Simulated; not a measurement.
All-electron atom: At3+ in [Hg] 6p2 (the NIST ground configuration). All-electron calculation, Dirac Kohn-Sham, PBE, spin-unpolarised, spherical densities, finite nucleus; open shells are shared between the two j in proportion to 2j + 1; Fermi nuclear charge, rms radius 5.5391 fm. Program: a radial shooting solver on a logarithmic mesh with Libxc functionals.

Unscreened Slater integrals over Kohn-Sham orbitals (eV). Large and small components are both included. Empty in this configuration: 7s1/2.

\begin{tabular}{lr}
integral & value \\ \hline
F0(6p3/2,6p3/2) & 10.552 \\
F2(6p3/2,6p3/2) & 5.8126 \\
F0(6p3/2,6p1/2) & 11.038 \\
G2(6p3/2,6p1/2) & 5.8663 \\
F0(6p3/2,6s1/2) & 11.593 \\
G1(6p3/2,6s1/2) & 7.0167 \\
F0(6p3/2,5d5/2) & 12.855 \\
F2(6p3/2,5d5/2) & 4.2293 \\
G1(6p3/2,5d5/2) & 1.4357 \\
G3(6p3/2,5d5/2) & 1.3075 \\
F0(6p3/2,7s1/2) & 7.3041 \\
G1(6p3/2,7s1/2) & 1.0272 \\
F0(6p1/2,6p1/2) & 11.636 \\
F0(6p1/2,6s1/2) & 12.334 \\
G1(6p1/2,6s1/2) & 8.3946 \\
F0(6p1/2,5d5/2) & 13.984 \\
G3(6p1/2,5d5/2) & 1.8941 \\
F0(6p1/2,7s1/2) & 7.4354 \\
G1(6p1/2,7s1/2) & 0.74503 \\
F0(6s1/2,6s1/2) & 13.227 \\
F0(6s1/2,5d5/2) & 15.511 \\
G2(6s1/2,5d5/2) & 3.1791 \\
F0(6s1/2,7s1/2) & 7.5900 \\
G0(6s1/2,7s1/2) & 0.44545 \\
F0(5d5/2,5d5/2) & 21.709 \\
F2(5d5/2,5d5/2) & 11.455 \\
F4(5d5/2,5d5/2) & 7.7160 \\
F0(5d5/2,7s1/2) & 8.0298 \\
G2(5d5/2,7s1/2) & 0.45532 \\
F0(7s1/2,7s1/2) & 6.1926 \\
\end{tabular}

The run behind this took 0.2 s of wall time on one thread (processor not recorded).
